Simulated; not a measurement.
`O[Si](O)(O)[O][GaH2]` + dimethylamine → `C[N](C)[GaH2]` + orthosilicic acid  (ligand exchange at a Ga–O bond)

Computed with an electronic-structure code on PBE0-D4/def2-TZVP structures; ΔE is electronic, products minus reactants. CBS: MP2 limit from def2 TZ/QZ plus the TZ coupled-cluster correction, frozen cores. This one scheme is used for every species. DFT in def2-TZVPP. For Ga outer-core shells are correlated without core-valence functions, which leaves a few kJ/mol of doubt a bond. Scalar relativity is left out up to krypton. Each species was taken in one conformer, which may not be the lowest. Close contacts that the SMILES don't draw, and that count in the energies: Ga···O 2.20 Å in `O[Si](O)(O)[O][GaH2]`.

```csv
level,ΔE (kcal/mol),difference from CCSD(T)/CBS
PBE-D4,7.6,-0.9
revPBE-D4,6.9,-1.6
B97M-V,9.9,1.4
PBE0-D4,9.0,0.5
BHLYP-D4,10.2,1.7
CAM-B3LYP-D4,9.1,0.6
ωB97X-V,10.5,2.0
ωB97M-V,10.3,1.8
CCSD(T)/def2-SVP,11.8,3.3
HF/def2-TZVPP,11.7,3.2
CCSD(T)/CBS,8.5,0
```

Largest T1 diagnostic among the species: 0.015.

Leaving LDA and LC-ωPBE aside and taking each functional with its dispersion term where it has one, the values, not all of them listed here, spread over 3.9 kcal/mol, from BLYP-D4 to ωB97X-V. In def2-TZVPP, CCSD(T) changes the Hartree–Fock value by −2.2 kcal/mol (the triples alone add −0.2 kcal/mol) and MP2 changes it by −2.7 kcal/mol.

CCSD(T)/CBS has its own doubt, a few kJ/mol and more with outer-core shells, so smaller differences from it don't rank the levels.

Wall-clock times of runs on species here (9 to 12 atoms): BLYP-D4/def2-TZVPP single point (4 runs), 1.4 to 8 s each on 2 to 4 threads, plus one NVIDIA H100 GPU for one of the runs; PBE0-D4/def2-TZVP vibrational analysis (4 runs), 67 s to 4.1 min each on 2 to 4 threads, plus one NVIDIA H100 GPU for one of the runs. They ran on AMD EPYC 7R13 or Arm Neoverse V1 (where recorded). Some hosts and some GPUs were shared, so the times are rough. The program was a development build.
